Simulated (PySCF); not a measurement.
Isomers of C3H14OSi3, one conformer each; single-point electronic energies without zero-point terms and without any empirical dispersion term.

Level: PBE0/pcSseg-1 in PySCF, non-relativistic, each on one gas-phase PBE0-D3(BJ)/def2-SVP geometry that isn't relaxed in the solvent. The solvent is an IEF-PCM continuum (Bondi radii, 1.10 Å for H, scaled by 1.2). The model holds no explicit solvent molecules, cavitation or dispersion.

```
                         isomer  relative energy, gas (kcal/mol)  dipole (D)
    `CC[Si@@H](C)O[SiH2][SiH3]`                              0.0        1.32
       `CCC[SiH2]O[SiH2][SiH3]`                             12.0        1.20
`[Si@@H](C(C)C)(O[SiH3])[SiH3]`                             12.3        1.32
   `CC[Si@H](O)C([SiH3])[SiH3]`                             20.6        0.99
     `CC(C)O[SiH2][SiH2][SiH3]`                             40.6        1.43
    `CC(C)O[SiH]([SiH3])[SiH3]`                             42.5        1.22
```

**Question.** How do the relative energies look in dichloromethane (ε = 8.93)?

**Answer.** 
```
                         isomer  relative energy, solvent (kcal/mol)  E(solvent) − E(gas) (kcal/mol)  dipole in solvent (D)
    `CC[Si@@H](C)O[SiH2][SiH3]`                                  0.0                            -1.4                   1.63
       `CCC[SiH2]O[SiH2][SiH3]`                                 12.1                            -1.2                   1.50
`[Si@@H](C(C)C)(O[SiH3])[SiH3]`                                 12.7                            -1.0                   1.65
   `CC[Si@H](O)C([SiH3])[SiH3]`                                 18.3                            -3.7                   1.35
     `CC(C)O[SiH2][SiH2][SiH3]`                                 40.6                            -1.4                   1.73
    `CC(C)O[SiH]([SiH3])[SiH3]`                                 42.2                            -1.7                   1.54
```

The order is unchanged. Conformers: `[CH3:1][CH2:2][Si@@H:3]([CH3:4])[O:5][SiH2:6][SiH3:7]` with C1–C2–Si3–C4 62°, C2–Si3–O5–Si6 -108°, Si3–O5–Si6–Si7 -166°; `[CH3:1][CH2:2][CH2:3][SiH2:4][O:5][SiH2:6][SiH3:7]` with C1–C2–C3–Si4 62°, C2–C3–Si4–O5 168°, C3–Si4–O5–Si6 0°, Si4–O5–Si6–Si7 -51°; `[CH3:1][CH:2]([CH3:3])[Si@@H:4]([SiH3:5])[O:6][SiH3:7]` with C1–C2–Si4–Si5 -175°, C2–Si4–O6–Si7 -8°; `[CH3:1][CH2:2][Si@H:3]([OH:4])[CH:5]([SiH3:6])[SiH3:7]` with C1–C2–Si3–O4 -61°, C2–Si3–O4–H 173°, C2–Si3–C5–Si6 177°; `[CH3:1][CH:2]([CH3:3])[O:4][SiH2:5][SiH2:6][SiH3:7]` with C1–C2–O4–Si5 85°, C2–O4–Si5–Si6 179°, O4–Si5–Si6–Si7 21°; `[CH3:1][CH:2]([CH3:3])[O:4][SiH:5]([SiH3:6])[SiH3:7]` with C1–C2–O4–Si5 101°, C2–O4–Si5–Si6 -176°. `CC[Si@H](O)C([SiH3])[SiH3]` gains most from the continuum, while `CC(C)O[SiH2][SiH2][SiH3]` has the largest gas-phase dipole. The gains span 2.7 kcal/mol, the gas-phase energies 42.5 kcal/mol.

Timing: 12 timed runs behind this (PBE0/pcSseg-1 NMR shielding; inputs of 21 atoms) took 31 to 92 s of wall time each (median 59 s), on one thread of various Arm Neoverse and Intel Xeon processors. The hosts were shared with other jobs.
